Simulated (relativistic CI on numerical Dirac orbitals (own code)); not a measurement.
**Sensitivity of the levels of Ra XVII to α and to the nuclear radius**

Calculated at this level of theory: Dirac-Coulomb-Breit CI, KLI orbitals optimised for each configuration, derivatives by finite differences, unscaled Slater integrals, QED left out (own radial code, finite nucleus).

Configuration list (outside the closed core [Kr] 4d10 4f14): 5s²5p⁶5d⁴, 5s²5p⁶5d³5f, 5s²5p⁵5d⁵, 5s²5p⁶5d³6s, 5s5p⁶5d⁵, 5s²5p⁶5d²6s², 5s²5p⁶5d³6d, 5s²5p⁶5d²6p². Levels of other configurations are missing.

With x = (α/α₀)² − 1 an excitation energy changes as ω = ω₀ + qx; K = 2q/ω₀ is the relative enhancement. Terms are leading LS components, so labels can repeat. The field-shift factor is F = δν/δ⟨r²⟩ for the transition from the lowest level.

Lowest level 5s²5p⁶5d⁴ ³P0.

```
        Level  ω₀ (cm⁻¹)  q (cm⁻¹)  F (GHz/fm²)
5s²5p⁶5d⁴ ⁵D1    40394.1     54240         4.98
5s²5p⁶5d⁴ ⁵D2    59889.4     66060         6.03
5s²5p⁶5d⁴ ³F4    62997.0     54480         5.29
5s²5p⁶5d⁴ ⁵D3    67404.4     63740         5.79
5s²5p⁶5d⁴ ⁵D0    97294.5    105000         9.22
5s²5p⁶5d⁴ ⁵D4   102726.3    108100         10.4
5s²5p⁶5d⁴ ³F2   103866.9     95120         9.81
5s²5p⁶5d⁴ ³G3   106016.1    103500          9.6
5s²5p⁶5d⁴ ³H5   114674.0    105900         10.6
5s²5p⁶5d⁴ ³P1   117843.6    109100         10.7
5s²5p⁶5d⁴ ³H6   120908.6    106600         11.1
5s²5p⁶5d⁴ ³G4   127322.3    108300         9.88
5s²5p⁶5d⁴ ³F3   127791.0    103900         9.42
5s²5p⁶5d⁴ ³D2   128787.9    108200         10.4
5s²5p⁶5d⁴ ³F2   149154.1    110100         12.6
5s²5p⁶5d⁴ ³F4   151410.1    134200           13
5s²5p⁶5d⁴ ³F3   163664.8    157200         14.9
5s²5p⁶5d⁴ ³F4   168094.7    133800         13.3
5s²5p⁶5d⁴ ³D1   171636.8    157100         14.3
5s²5p⁶5d⁴ ³P2   172898.2    118900         12.6
5s²5p⁶5d⁴ ³G5   173272.4    161500         15.6
5s²5p⁶5d⁴ ¹I6   176366.4    160200         16.3
5s²5p⁶5d⁴ ³P0   183217.6    145200         14.4
```

At this charge energies of transitions that change n are usually good to better than 1 %, and those within a shell (Δn = 0) to a few per cent. Terms inside the open d or f shell come out 10 to 20 % too wide with unscaled integrals.

Task: Which transition from the lowest level has the largest |K|?

Result: 5s²5p⁶5d⁴ ⁵D1 at 40394.1 cm⁻¹, K = 2.69.
